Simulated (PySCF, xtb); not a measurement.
Si(H)(F)(Br)(OMe) (CH4BrFOSi), SMILES CO[SiH](F)Br. One conformer was computed; it need not be the lowest.

Harmonic wavenumbers (cm⁻¹) from GFN2-xTB in xtb at its own minimum, in rising order: 78, 86, 124, 158, 241, 291, 485, 682, 688, 779, 861, 1134, 1140, 1194, 1420, 1477, 1478, 2451, 2977, 2986, 3013.

Problem. What does PBE0-D3(BJ)/def2-SVP (PySCF) give at its own minimum? (Estimate from the structure and the level; the computed values follow.)

Solution. 42, 82, 120, 193, 249, 357, 481, 781, 825, 842, 938, 1169, 1177, 1226, 1473, 1476, 1479, 2309, 3031, 3119, 3162. Paired by order, the mean absolute difference is 56 cm⁻¹ and the zero-point energies are 33.9 and 35.1 kcal/mol.
